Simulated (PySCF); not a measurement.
## Structure from NMR data

The spectra below were simulated for a compound CH$_{8}$F$_{2}$Si$_{3}$.

1H NMR (400 MHz, computed): δ 5.70 (m, 1H), 5.67 (m, 1H), 3.61 (m, 3H), 0.74 (m, 3H).

13C{1H} NMR (computed): δ 5.0 (CH3).

Computational details: geometry: GFN2-xTB, NMR shieldings at PBE0/pcSseg-1/GIAO, in PySCF (one averaged value for each set of equivalent atoms, single conformer, in vacuum, non-relativistic).

Referencing at the same level of theory: 1H (σref 31.72), 13C (σref 186.93) against TMS.

**Question.** Which candidate is it?
A. F[C@@H]([SiH3])[Si@@H](F)[SiH3]
B. C[Si@](F)([SiH3])[SiH2]F
C. F[C@@H]([SiH3])[Si@H](F)[SiH3]
D. FC(F)[SiH]([SiH3])[SiH3]

**Answer.** B. 

Rings plus π bonds: 0. Carbon types of the structure: 1 × CH3, leaving 5 H on heteroatoms. δC 5.0: methyl carbon bonded to Si; an electropositive neighbour leaves it electron-rich and shielded. δH 5.70, 5.67: hydrogen on a silicon bonded to F, Si. δH 3.61: hydrogen on a silicon bonded to Si. δH 0.74: hydrogen on a methyl carbon bonded to Si; an electropositive neighbour shields it, as in TMS itself.

The others: F[C@@H]([SiH3])[Si@@H](F)[SiH3] has carbons computed at 81.9, with a different DEPT pattern; FC(F)[SiH]([SiH3])[SiH3] would give 3 signals for carbon-bound and other non-exchanging H, not 4; F[C@@H]([SiH3])[Si@H](F)[SiH3] has carbons computed at 81.8, with a different DEPT pattern.

Splittings by 19F in the carbon and heteronuclear signals aren't shown, as no couplings were computed. Shifts are as computed. Against solution values, carbons near 30 ppm lie about +3 ppm off and those near 130 ppm about +5 ppm. Of 1211 compounds with measured shifts, 218 miss one by over three times the rms of a fit or turn the order of signals round; such compounds aren't used in these exercises. No couplings were computed; multiplicities are counted from neighbouring protons, with m where these are inequivalent, close in shift, in a saturated or five-membered ring or joined by F or P, and br s for small geminal =CH2 splittings.

Cost: 4 timed runs behind this (PBE0/pcSseg-1 NMR shielding; inputs of 14 atoms) took 18 to 36 s of wall time each, on one thread of Arm Neoverse N1 or Arm Neoverse V2. The hosts were shared with other jobs, which can slow a run.
